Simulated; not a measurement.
A set of 12 reactions (silylene extrusion), with CCSD(T)/CBS values in kJ/mol:

```
                                                     reaction     ΔE
                             `COC[SiH2]C` → `CCOC` + `[SiH2]`  243.2
                              `CC[SiH](F)S` → `CC[Si]F` + H₂S  265.8
                   `N[SiH2][InH][F]` → `[F][InH2]` + `N[SiH]`  189.3
                 `O[SiH2][SiH](O)O` → `O[SiH](O)O` + `[SiH2]`  182.3
`[CH3][Al]1[O][CH]1[SiH3]` → `[CH3][Al]1[CH2][O]1` + `[SiH2]`  242.1
             `C[SiH2][SiH2][TeH]` → `[SiH2]` + `C[SiH2][TeH]`  240.9
                               `C[SiH](S)Br` → HBr + `C[Si]S`  271.9
                             `C[SiH](S)Br` → `CBr` + `[SiH]S`  328.6
                              `CB[SiH](C)S` → `BC` + `C[Si]S`  148.0
                 `C[SiH](Cl)[SiH2]F` → `C[SiH2]F` + `[SiH]Cl`  183.4
                             `CB[SiH](C)S` → `CBC` + `[SiH]S`  137.2
                              `CC[SiH](F)S` → H–F + `CC[Si]S`  318.0
```

Program: an electronic-structure code. Geometries: PBE0-D4/def2-TZVP. ΔE: electronic, gas phase. CCSD(T)/CBS is the MP2 limit (def2-TZVPP, def2-QZVPP) plus CCSD(T) − MP2 in def2-TZVPP, frozen cores. This one scheme is used for every species. Functionals use def2-TZVPP. def2 core potentials past Kr. For Br, In, Te outer-core shells are correlated without core-valence functions, which leaves a few kJ/mol of doubt a bond. Scalar relativity is left out up to krypton. Each species was taken in one conformer, which may not be the lowest. Close contacts that the SMILES don't draw, and that count in the energies: S···B 2.12 Å in `CB[SiH](C)S`.

(1) Give the mean, mean absolute and largest difference (level minus CCSD(T)/CBS, kJ/mol) for: LDA (SPW92), PBE-D4, r2SCAN-D4, CAM-B3LYP-D4, ωB97M-V, B2PLYP, PBE-QIDH, r2SCAN, r2SCANh, r2SCAN0, BHLYP, HF/def2-SVP, MP2/def2-QZVPP, MP2/CBS(def2). (Best estimate.)

The largest T1 diagnostic in the set is 0.016, for `[SiH]S` (customary mark 0.02).

CCSD(T)/CBS is a level of theory with its own doubt, and the functionals carry their triple-zeta basis error, so these figures describe this set and don't rank the functionals.

Results:

(1) The calculation gave: 
```csv
level,mean,mean absolute,largest
LDA (SPW92),27.6,27.6,56.9
PBE-D4,3.9,11.7,21.4
r2SCAN-D4,17.8,17.8,23.5
CAM-B3LYP-D4,-0.7,4.5,14.3
ωB97M-V,-6.2,6.5,-10.8
B2PLYP,-9.7,9.9,-17.8
PBE-QIDH,16.0,16.0,20.1
r2SCAN,15.2,15.2,21.3
r2SCANh,16.0,16.0,20.1
r2SCAN0,17.3,17.3,20.7
BHLYP,-10.7,12.9,-32.8
HF/def2-SVP,-30.2,30.5,-69.5
MP2/def2-QZVPP,15.5,15.5,20.1
MP2/CBS(def2),18.6,18.6,25.2
```

Wall-clock times of runs on species here (2 to 15 atoms): PBE-D4/def2-TZVPP single point (28 runs), 0.2 to 6 s each; PBE0-D4/def2-TZVPP single point (28 runs), 0.15 to 6 s each; B3LYP-D4/def2-TZVPP single point (28 runs), 0.25 to 10 s each; wB97M-V/def2-TZVPP single point (28 runs), 0.55 to 20 s each; PBE0-D4/def2-TZVP relaxation (28 runs), 0.6 to 92 s each; PBE0-D4/def2-TZVP vibrational analysis (28 runs), 0.9 s to 6.8 min each. They ran on 2 to 4 threads of various AMD EPYC, Arm Neoverse and Intel Xeon processors (where recorded). Some hosts were shared with other jobs. The program was a development build.
